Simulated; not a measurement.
The same hydrogenolysis along the group B, Al, In.

Computed with an electronic-structure code on PBE0-D4/def2-TZVP structures; ΔE is electronic, products minus reactants. CCSD(T)/CBS adds triple-zeta CCSD(T) − MP2 to the extrapolated MP2 energy (def2 sets, frozen cores). This one scheme is used for every species. def2 core potentials past Kr. For In outer-core shells are correlated without core-valence functions, which leaves a few kJ/mol of doubt a bond.

(1) Order these by ΔE at CCSD(T)/CBS, lowest first. (An estimate is asked.)
A. `C#CB(C)C` + H₂ → `CBC` + acetylene
B. `C#[C][Al]([CH3])[CH3]` + H₂ → `[CH3][AlH][CH3]` + acetylene
C. `C#[C][In]([CH3])[CH3]` + H₂ → `[CH3][InH][CH3]` + acetylene

Largest T1 diagnostic: 0.013, for `C#C`.

Answers

(1) C (+25.6 kJ/mol), A (+39.2 kJ/mol), B (+53.2 kJ/mol).

Wall times of runs on species here: PBE0-D4/def2-TZVP vibrational analysis (8 runs), 0.15 s to 3.7 min each. They ran on 2 to 4 threads of Arm Neoverse V1 or Arm Neoverse V2 (where recorded). Some shared hosts; development build.
